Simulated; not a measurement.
`C=C(Br)OC` + `N[SiH3]` → `C=C(Br)N[SiH3]` + CH₃OH  (substitution at a C–O bond)

Calculated with an electronic-structure code (gas phase, PBE0-D4/def2-TZVP geometries, no zero-point term in ΔE). CBS: MP2 limit from def2 TZ/QZ plus the TZ coupled-cluster correction, frozen cores. This one scheme is used for every species. DFT in def2-TZVPP. For Br outer-core shells are correlated without core-valence functions, which leaves a few kJ/mol of doubt a bond. Scalar relativity is left out up to krypton. One conformer a species, not always the lowest.

```json
{"level": "B2PLYP", "ΔE (kJ/mol)": "-11.3"}
{"level": "PBE", "ΔE (kJ/mol)": "-10.3"}
```

(1) What does CCSD(T)/CBS give? (An estimate is asked.)

Largest T1 diagnostic among the species: 0.010.

Answers

(1) Computed: -15.0 kJ/mol. The listed levels differ from it by 3.7, 4.7 kJ/mol.

In def2-TZVPP, CCSD(T) changes the Hartree–Fock value by −3.8 kJ/mol (the triples alone add +0.5 kJ/mol) and MP2 changes it by −7.8 kJ/mol. The D4 term adds −4.3 kJ/mol with B3LYP and −2.4 kJ/mol with PBE0; it sums over pairs of atoms, weighted by their polarisabilities, and B3LYP, whose exchange is more repulsive, gets the larger term. From PBE to PBE0 (25 % exact exchange), in def2-TZVPP and without D4, ΔE moves by −3.2 kJ/mol.

B3LYP here is the variant with VWN-RPA as its local correlation; programs differ in this.

CCSD(T)/CBS has its own doubt, a few kJ/mol and more with outer-core shells, so smaller differences from it don't rank the levels.

Wall times of runs on species here (6 to 11 atoms): PBE0-D4/def2-TZVPP single point (4 runs), 0.6 to 4.9 s each; PBE0-D4/def2-TZVP relaxation (4 runs), 4 to 86 s each; PBE0-D4/def2-TZVP vibrational analysis (2 runs), 15 to 29 s each; CCSD(T)/def2-TZVPP single point (4 runs), 3.6 s to 5.9 min each. They ran on 2 to 4 threads of Arm Neoverse V1 or Arm Neoverse V2 (where recorded). Some hosts were shared with other jobs. The program was a development build.
